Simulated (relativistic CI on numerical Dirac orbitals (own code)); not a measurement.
**Bk²⁺: computed level list**

Method of calculation: Dirac-Coulomb-Breit CI, orbitals from a KLI potential per configuration, model QED, valence Slater integrals scaled by 0.8 (own radial code, finite nucleus).

Configurations in the expansion (outside the closed core [Rn]): 5f9.

The lowest level is 5f9 6H°_15/2, with 71 % of that term; Hund's rules for 5f9 give 6H° with J = 15/2, in agreement.

```csv
No.,Configuration,Term,J,E (eV),%,Lifetime (s),jj configuration (%)
1,5f9,6H°,15/2,0.0000,71,,5f7/2^3 (60)
2,5f9,4F°,9/2,0.7968,40,,5f7/2^3 (69)
3,5f9,6F°,11/2,0.7969,40,1.79e+03,5f7/2^3 (54)
4,5f9,6H°,13/2,0.8056,84,8.12e-02,5f5/2^5 5f7/2^4 (72)
5,5f9,6H°,11/2,1.2314,43,3.35e-01,5f5/2^5 5f7/2^4 (61)
6,5f9,6H°,9/2,1.3676,51,1.66e-01,5f5/2^5 5f7/2^4 (65)
7,5f9,4D°,3/2,1.4243,32,,5f7/2^3 (72)
8,5f9,6F°,7/2,1.4632,52,1.22e-01,5f5/2^5 5f7/2^4 (75)
9,5f9,6H°,7/2,1.5512,48,2.42e+00,5f5/2^4 5f7/2^5 (38)
10,5f9,2K°,15/2,1.6532,26,3.98e-02,5f5/2^5 5f7/2^4 (51)
11,5f9,6H°,5/2,1.6696,39,3.13e+00,5f5/2^5 5f7/2^4 (33)
12,5f9,6F°,5/2,1.7755,51,7.07e-01,5f5/2^5 5f7/2^4 (59)
13,5f9,6F°,1/2,1.8418,56,3.18e-01,5f5/2^5 5f7/2^4 (74)
14,5f9,4K°,17/2,2.1529,46,2.63e-01,5f5/2^5 5f7/2^4 (98)
15,5f9,4M°,21/2,2.2299,77,,5f5/2^5 5f7/2^4 (86)
16,5f9,4L°,19/2,2.3014,51,4.12e+01,5f5/2^5 5f7/2^4 (89)
17,5f9,6F°,9/2,2.3412,36,2.75e-02,5f5/2^4 5f7/2^5 (61)
18,5f9,4G°,11/2,2.3691,46,1.79e-02,5f5/2^4 5f7/2^5 (58)
19,5f9,4I°,13/2,2.4454,34,4.09e-02,5f5/2^5 5f7/2^4 (73)
20,5f9,4P°,5/2,2.4782,39,1.28e-01,5f5/2^5 5f7/2^4 (44)
21,5f9,6F°,3/2,2.5326,44,5.84e-02,5f5/2^4 5f7/2^5 (41)
22,5f9,4D°,7/2,2.6147,35,5.03e-02,5f5/2^5 5f7/2^4 (42)
23,5f9,4I°,11/2,2.6770,36,5.29e-02,5f5/2^5 5f7/2^4 (57)
24,5f9,4F°,9/2,2.8254,24,4.08e-02,5f5/2^5 5f7/2^4 (64)
25,5f9,4M°,15/2,2.8762,32,,5f5/2^4 5f7/2^5 (54)
26,5f9,4I°,9/2,2.9925,37,,5f5/2^5 5f7/2^4 (65)
27,5f9,4I°,15/2,3.0156,27,,5f5/2^4 5f7/2^5 (55)
28,5f9,4F°,3/2,3.0925,29,,5f5/2^5 5f7/2^4 (64)
29,5f9,4D°,5/2,3.1149,38,,5f5/2^4 5f7/2^5 (60)
30,5f9,4G°,7/2,3.1182,34,,5f5/2^5 5f7/2^4 (63)
```

Energies count from the lowest computed level; ° marks odd parity; lifetimes are radiative, by E1, M1, E2, M2 decay to levels of this space only; some are left blank where a channel outside the calculation adds to the decay or the decay crosses a small, uncertain gap. Filled j subshells are mostly left out of the jj labels.

The mean weight of the leading LS term, summed over parents, in these 30 levels is 43 %, and that of the leading jj configuration (from the same eigenvectors) 62 %, so jj coupling describes them better and the LS labels are nominal.

One configuration and one scale for all Slater integrals: terms of lower spin can come out thousands of cm⁻¹ low, and their order can be wrong.

LS names give the leading component of a level, which can be under half, so a name can repeat, a term be missing and a line seem to break the LS rules.

Run time: the calculation behind this took 0.19 s on one thread (processor not recorded).
